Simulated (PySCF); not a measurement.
Ranking problems on computed properties.

All species are isolated and taken at one optimised geometry, non-relativistic unless stated. Electronic properties by PySCF.

The conformers computed, where there is a choice (atom-mapped SMILES and torsion angles):
- `[CH3:1][S:2][c:3]1[cH:4][cH:5][s:6][cH:7]1`: C1–S2–C3–C4 180°
- `[H]/[N:1]=[CH:2]\[C@H:3]1[CH2:4][O:5]1`: N1–C2–C3–C4 140°
- `[CH2:1]=[C:2]=[C:3]=[CH:4][CH:5]=[O:6]`: C3–C4–C5–O6 180°
- `[CH2:1]=[N:2][C:3]([CH3:4])=[O:5]`: C1–N2–C3–C4 -125°
- `[OH:1][CH2:2][c:3]1[cH:4][cH:5][cH:6][cH:7][n:8]1`: O1–C2–C3–C4 180°, H–O1–C2–C3 0°
- `[CH3:1][c:2]1[cH:3][cH:4][c:5]([B:6]([OH:7])[OH:8])[cH:9][cH:10]1`: C4–C5–B6–O7 178°, H–O7–B6–C5 180°, H–O8–B6–C5 -1°
- `[CH3:1][O:2][c:3]1[cH:4][cH:5][cH:6][cH:7][n:8]1`: C1–O2–C3–C4 180°
- `[NH2:1][SiH2:2][SiH2:3][PH2:4]`: N1–Si2–Si3–P4 24°, H–N1–Si2–Si3 -173°, H–N1–Si2–Si3 44°, H–P4–Si3–Si2 164°, H–P4–Si3–Si2 69°
- `[F:1][CH2:2]/[CH:3]=[C:4]1\[CH2:5][C@H:6]1[Br:7]`: F1–C2–C3–C4 2°

(1) Rank by electronic spatial extent ⟨r²⟩ about the centre of nuclear charge, highest first (wB97X-D/def2-SVPD at PBE0-D3(BJ)/def2-SVP geometries).
A. `[H]/N=C\[C@H]1CO1`
B. `O=CC=C=C=C`
C. `CSC1=CSC=C1`
D. `N(C(C)=O)=C`

(2) Rank by dipole moment, lowest first (wB97X-D/def2-SVPD at PBE0-D3(BJ)/def2-SVP geometries).
A. `OCc1ccccn1`
B. `C=C=C=CC=O`
C. `Cc1ccc(B(O)O)cc1`
D. `COc1ccccn1`
E. `C=NC(C)=O`

(3) By how much do the two ends of that ranking differ?

(4) Rank by lowest triplet excitation (Tamm–Dancoff), lowest first (TDA wB97X-D/def2-SVPD at PBE0-D3(BJ)/def2-SVP geometries).
A. `COc1ccccn1`
B. `CSc1ccsc1`
C. `C=C=C=CC=O`
D. `OCC1=CC=CC=N1`
E. `[H]/N=C\[C@H]1CO1`

(5) Give the two extremes of that set in kJ/mol.

(6) Rank by lowest singlet excitation, highest first (TDDFT wB97X-D/def2-SVPD at PBE0-D3(BJ)/def2-SVP geometries).
A. `FC/C=C1\C[C@H]1Br`
B. `C=C=C=CC=O`
C. `C=NC(C)=O`
D. `CSC1=CSC=C1`
E. `c1ccc(OC)nc1`
F. `[SiH2](N)[SiH2]P`

(7) Rank by smallest rotational constant, lowest first (PBE0-D3(BJ)/def2-SVP).
A. `C=C=C=CC=O`
B. `FC/C=C1\C[C@H]1Br`
C. `C=NC(C)=O`
D. `N[SiH2][SiH2]P`

(8) Give the two extremes of that set in cm⁻¹.

(9) Rank by vertical ionisation energy, highest first (ΔSCF wB97X-D/def2-SVPD at PBE0-D3(BJ)/def2-SVP geometries).
A. `C=NC(C)=O`
B. `COc1ccccn1`
C. `Cc1ccc(B(O)O)cc1`
D. `C=C=C=CC=O`
E. `N[SiH2][SiH2]P`
F. `[H]/N=C\[C@H]1CO1`
G. `c1sccc1SC`

(10) By how much do the two ends of that ranking differ?

Answers

(1) C (1192 bohr²), B (831 bohr²), A (419 bohr²), D (403 bohr²).

(2) D (0.74 D), C (1.54 D), E (2.85 D), A (4.04 D), B (4.30 D).

(3) By 3.56 D, between `C=C=C=CC=O` and `COc1ccccn1`.

(4) C (2.49 eV), B (3.69 eV), A (4.03 eV), D (4.25 eV), E (4.49 eV).

(5) `C=C=C=CC=O`: 240 kJ/mol; `[H]/N=C\[C@H]1CO1`: 433 kJ/mol.

(6) F (6.00 eV), A (5.48 eV), E (5.19 eV), D (5.09 eV), C (4.31 eV), B (3.34 eV).

(7) B (0.636 GHz), A (1.316 GHz), D (1.437 GHz), C (3.304 GHz).

(8) `FC/C=C1\C[C@H]1Br`: 0.0212 cm⁻¹; `C=NC(C)=O`: 0.1102 cm⁻¹.

(9) F (10.29 eV), A (9.82 eV), D (9.65 eV), E (9.31 eV), C (8.87 eV), B (8.70 eV), G (7.96 eV).

(10) By 2.33 eV, between `[H]/N=C\[C@H]1CO1` and `CSc1ccsc1`.

Wall times: PBE0-D3(BJ)/def2-SVP geometry optimisation (4 runs, 10 to 13 atoms), 18 s to 2.1 min each; TDDFT wB97X-D/def2-SVPD (9 runs, 10 to 19 atoms), 27 s to 4 min each. They ran on one thread of AMD EPYC 9R45 (where recorded). The times give a sense of scale, and aren't a controlled comparison. Some hosts were shared with other jobs.
